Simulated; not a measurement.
Basis-set extrapolation for C2H5AlO, SMILES `C=C[O][AlH2]` (PBE0-D4/def2-TZVP geometry, frozen core). Multiplicity 1, RHF reference.

```csv
,def2-TZVPP,def2-QZVPP
HF,-395.512012,-395.526768
MP2 correlation,-0.637566,-0.683346
CCSD(T) correlation,-0.696721,not run
```

Energies in hartree. Use E(X) = E(∞) + A·exp(−7.88·√X) for Hartree–Fock and E(X) = E(∞) + B·X^(−2.97) for correlation, with X = 3 and 4, and add CCSD(T) minus MP2 of the smaller set to the MP2 limit.

Q: What is the CCSD(T) energy at the basis-set limit?

A: HF limit: -395.526768 + (-0.014756) × 0.13774 = -395.52880. MP2 limit: -0.683346 + (-0.045780) × 0.74074 = -0.71726. Higher-order term: -0.696721 − (-0.637566) = -0.05916. Total: -396.30522 hartree, 2.63 eV below CCSD(T)/def2-TZVPP.

Wall times of runs on this molecule (9 atoms): PBE0-D4/def2-TZVPP single point, 3.2 s; PBE0-D4/def2-TZVP vibrational analysis, 2.1 min. They ran on 2 threads of Arm Neoverse V1. The hosts were shared with other jobs. The program was a development build.
